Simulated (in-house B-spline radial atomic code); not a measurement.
What moves the levels of At ([Xe] 4f14 5d10 6s2 6p5)? Level of theory: Dirac-Hartree-Fock, average of configuration, Fermi nucleus of rms radius 5.53912 fm; calculated with a radial B-spline atomic code at the basis-set limit.

Baseline run (computed): total energy -22909.7377 hartree, 1s1/2 at -3542.058 hartree, 6p3/2 at -9.3277 eV with <r> = 2.743 bohr.

Scaling the speed of light c (a factor of 100 is close to the non-relativistic limit):

| c/c0 | ΔE (hartree) | 6p3/2 level (eV) | 6p3/2 <r> (bohr) |
| --- | --- | --- | --- |
| 0.95 | -228.06 | -9.19029 | 2.752 |
| 0.98 | -85.472 | -9.276 | 2.747 |
| 1.02 | 78.808 | -9.37549 | 2.741 |
| 1.5 | 998.12 | -9.94026 | 2.714 |
| 100 | 1643.6 | -10.3369 | 2.702 |

Changing the nucleus:

```
                                           nucleus  ΔE (eV)
         Gaussian nucleus of rms radius 5.53912 fm     -1.9
uniform spherical nucleus of rms radius 5.53912 fm    0.434
            Gaussian nucleus of rms radius 0.01 fm     -220
             Fermi nucleus of rms radius 5.4283 fm    -6.79
             Fermi nucleus of rms radius 5.6499 fm     6.86
```

A larger nucleus binds the electrons less, roughly as the density at the nucleus times the change of the nuclear <r²>. At equal rms radius the shape enters only through higher moments. A radius of 0.01 fm is nearly a point.

(1) The nuclear charge is raised by 0.1. What does the Hellmann-Feynman theorem predict for the energy, and what is found?

Results:

(1) dE/dZ ≈ -Σ<1/r>, which is -685.481 at the start and -686.818 at the end; their mean times 0.1 is -68.615 hartree, and the two runs differ by -68.607 hartree.

Time and hardware: 12 timed runs behind this took 1.1 to 3 s of wall time each (median 2 s), on one thread (processor not recorded).
